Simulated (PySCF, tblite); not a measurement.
Isomers of C7H15 (doublet state), one GFN2-xTB conformer each. Single-point energies are computed at B3LYP/pcH-1 (PySCF, gas phase, no added dispersion term), electronic only. GFN2-xTB treats the open shell by occupation alone, and not every SCF solution was tested for stability.

Problem. Rank them by B3LYP/pcH-1 energy, lowest first (kcal/mol).
A. `[CH2:1][C@@H:2]([CH2:3][CH3:4])[CH:5]([CH3:6])[CH3:7]` (doublet state) with H–C1–C2–C3 150° and -34°, C1–C2–C3–C4 -68°, C1–C2–C5–C6 67°
B. `[CH2:1][CH2:2][CH2:3][C:4]([CH3:5])([CH3:6])[CH3:7]` (doublet state) with H–C1–C2–C3 84° and -84°, C1–C2–C3–C4 180°
C. `[CH3:1][CH2:2][C@H:3]([CH3:4])[C:5]([CH3:6])[CH3:7]` (doublet state) with C1–C2–C3–C4 -178°, C2–C3–C5–C6 -125°

Solution. C (0.0), B (6.3), A (7.2).

Neighbours under 5.0 kcal/mol apart ([CH2]CCC(C)(C)C and [CH2][C@@H](CC)C(C)C) can change places with a better method, another conformer or zero-point energy. GFN2-xTB itself gives, in the same order: 0.0, 8.8, 9.7. Both levels put the same isomer lowest; measured from each level's own lowest isomer, the values differ by up to 2.5 kcal/mol ([CH2]CCC(C)(C)C: 8.8 against 6.3).

Problem. What happens when harmonic zero-point energies from GFN2-xTB frequencies are added?

Solution. 
```
              SMILES  ZPE (kcal/mol)  electronic (kcal/mol)  with ZPE (kcal/mol)
   CC[C@H](C)[C](C)C           125.2                    0.0                  0.0
     [CH2]CCC(C)(C)C           125.1                    6.3                  6.2
[CH2][C@@H](CC)C(C)C           125.2                    7.2                  7.2
```

The zero-point energies span 0.1 kcal/mol. The order is unchanged.

Wall-clock times with 22 atoms in the input: PySCF (3 runs), 78 s to 1.7 min each. They ran on one thread of Arm Neoverse V2. The hosts were shared with other jobs.
